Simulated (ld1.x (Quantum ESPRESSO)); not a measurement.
PBEsol ultrasoft dataset for Ti, scalar-relativistic all-electron reference.

* Element: titanium
* Generator: ld1.x (Quantum ESPRESSO) 7.5
* Type: ultrasoft
* Functional: PBEsol
* Relativity: scalar-relativistic
* Frozen core: [Ne]
* Valence charge: 12
* Reference configuration: 3s2 3p6 3d2 4s1.5 4p0.5
* Partial waves: 3s (bound): rcut 1.85, rcutus 1.95 bohr; 4s (bound): rcut 1.85, rcutus 1.95 bohr; 3p (bound): rcut 1.85, rcutus 2.15 bohr; 4p (bound): rcut 1.85, rcutus 2.15 bohr; 3d (bound): rcut 2.00, rcutus 2.75 bohr; 3d channel at 2.9 Ry: rcut 2.00, rcutus 2.75 bohr
* Local potential: all-electron potential smoothed inside 2.05 bohr (lloc = -1)
* Core correction: a·sin(br)/r model core, default radius (core density twice the valence density)
* Augmentation charge: PSQ, radius 1.90 bohr

Calculated quality:

```
Configuration tests                       : test run stopped at test 2 of 7 (negative rho)
Lowest eigenvalue of the overlap operator : -1.34 (s channel); it is negative, so in a basis up to 400 Ry S is not positive definite and the file is unfit for use
Density cutoff estimated by the generator : 109 Ry
```

The ghost test of this file was not conclusive. Its overlap operator is not positive definite in a basis up to 400 Ry (lowest eigenvalue s -1.34), so the file is unfit for use: the generalised eigenproblem breaks down once the basis is large enough, and its test numbers describe a broken file.

Generation and tests took about 1.2 s on one core of a shared server CPU.
